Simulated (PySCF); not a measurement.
PySCF was given this input:
```python
from pyscf import gto, scf, mp

mol = gto.M(
    atom='''
N    -0.000000   -0.000000   -1.033215
P     0.000000    0.000000    0.482167
''',
    basis='def2-sv(p)',
    charge=0,
    spin=2,
    verbose=3,
)

mf = scf.UHF(mol)
mf.kernel()

pt = mp.MP2(mf)
pt.kernel()
print('E(MP2) = %.10f' % pt.e_tot)
mf.analyze()
```

**Question.** What does this run give for the number of basis functions, nuclear repulsion energy?

**Answer.** 
```
Item                            Value
-------------------------  ----------
number of basis functions          32
nuclear repulsion energy   36.6664 Eh
```

The first is fixed by the elements and the basis set, the second by the nuclear charges and the geometry. Neither depends on the state on which the SCF converges.
